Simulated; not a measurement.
Correlation energies from several functionals, in hartree. Species: Sr [Kr] 5s2; Te+ [Kr] 4d10 5s2 5p3; Kr [Kr]. All-electron calculation, non-relativistic Kohn-Sham, PBE, spin-polarised, spherical densities, point nucleus. Program: a radial shooting solver on a logarithmic mesh with Libxc functionals. Every spin shell is full or empty, so the densities are truly spherical. Functionals are evaluated on that one density, not self-consistently.

| functional | Sr | Te+ | Kr |
|---|---|---|---|
| PW92 | -3.4411 | -4.8962 | -3.2686 |
| Wigner | -1.9973 | -2.6612 | -1.9084 |
| Chachiyo | -3.3924 | -4.8312 | -3.2210 |
| PBE | -1.8487 | -2.7346 | -1.7639 |
| PBEsol | -2.1136 | -3.0943 | -2.0139 |
| LYP | -1.8350 | -2.5816 | -1.7493 |
| P86 | -2.1122 | -3.1012 | -2.0059 |
| PW91 | -2.0057 | -2.9558 | -1.9113 |
| AM05 | -3.1806 | -4.5662 | -3.0206 |
| OP (B88) | -1.7662 | -2.5025 | -1.6891 |
| r2SCAN | -1.8716 | -2.7478 | -1.7733 |
| B95 | -2.2314 | -3.3360 | -2.1117 |
| Tao-Mo | -1.7687 | -2.6420 | -1.6852 |

Time and hardware: 3 timed runs behind this took 0.19 to 0.23 s of wall time each, on one thread (processor not recorded).
